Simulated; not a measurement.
Gas-phase electronic energies from the program, PBE0-D4/def2-TZVP geometries. CBS: MP2 limit from def2 TZ/QZ plus the TZ coupled-cluster correction, frozen cores. DFT in def2-TZVPP. For Ga outer-core shells are correlated without core-valence functions, which leaves a few kJ/mol of doubt a bond. Scalar relativity is left out up to krypton. One conformer a species, not always the lowest.

`O=C[SiH](O)S` + `[SH][GaH2]` → `O=C[S][GaH2]` + `O[SiH2]S`  (substitution at a C–Si bond)

`O=C[SiH](O)S`:

```xyz
9

O    -1.474    0.937   -1.096
C    -1.232    0.554    0.025
Si    0.591    0.119    0.450
O     1.405    0.587   -0.885
S     0.717   -1.952    0.913
H    -2.063    0.430    0.755
H     1.077    0.796    1.674
H     0.813    0.878   -1.589
H     0.166   -2.349   -0.247
```

`[SH][GaH2]`:

Cartesian coordinates in Å:
```
S -0.033 0.554 -1.497
Ga -0.336 -0.283 0.513
H 1.267 0.835 -1.313
H -1.781 -0.785 0.812
H 0.884 -0.321 1.485
```

`O=C[S][GaH2]`:

Z-matrix (Å, degrees):
```
C
S 1 1.790
O 1 1.191 2 122.8
H 1 1.106 2 114.0 3 -180.0
Ga 2 2.210 1 100.0 3 -180.0
H 5 1.561 2 115.3 1 0.0
H 5 1.554 2 116.2 1 -180.0
```

`O[SiH2]S`:

```xyz
7

O     0.723   -0.820    1.032
Si   -0.464    0.025    0.275
S     0.019    0.555   -1.734
H     1.071   -1.590    0.578
H    -1.715   -0.759    0.120
H    -0.666    1.220    1.121
H     1.033    1.368   -1.391
```

```tsv
level	ΔE (kJ/mol)
ωB97X-V	-6.1
B2PLYP	-11.8
```

**Question.** What does CCSD(T)/CBS give? (Best estimate.)

**Answer.** The program gave: -6.9 kJ/mol. The listed levels differ from it by 0.8, -4.9 kJ/mol.

Largest T1 diagnostic among the species: 0.016.

From PBE to PBE0 (25 % exact exchange), in def2-TZVPP and without D4, ΔE moves by +5.6 kJ/mol. In def2-TZVPP, CCSD(T) changes the Hartree–Fock value by −5.4 kJ/mol (the triples alone add −3.5 kJ/mol) and MP2 changes it by −11.4 kJ/mol.

CCSD(T)/CBS has its own doubt, a few kJ/mol and more with outer-core shells, so smaller differences from it don't rank the levels.

Wall-clock times of runs on species here (5 to 9 atoms): PBE0-D4/def2-TZVPP single point (4 runs), 1.5 to 4.7 s each on 2 to 4 threads; wB97X-V/def2-TZVPP single point (4 runs), 4.4 to 13 s each on 2 to 4 threads; PBE0-D4/def2-TZVP relaxation (4 runs), 8.5 to 44 s each on 2 to 4 threads; CCSD(T)/def2-TZVPP single point (4 runs), 10 s to 1.7 min each on 2 to 4 threads; PBE0-D4/def2-TZVP vibrational analysis (3 runs), 30 s to 2.2 min each on 2 threads. They ran on various AMD EPYC, Arm Neoverse and Intel Xeon processors (where recorded). Some hosts were shared, so the times are rough. The program was a development build.
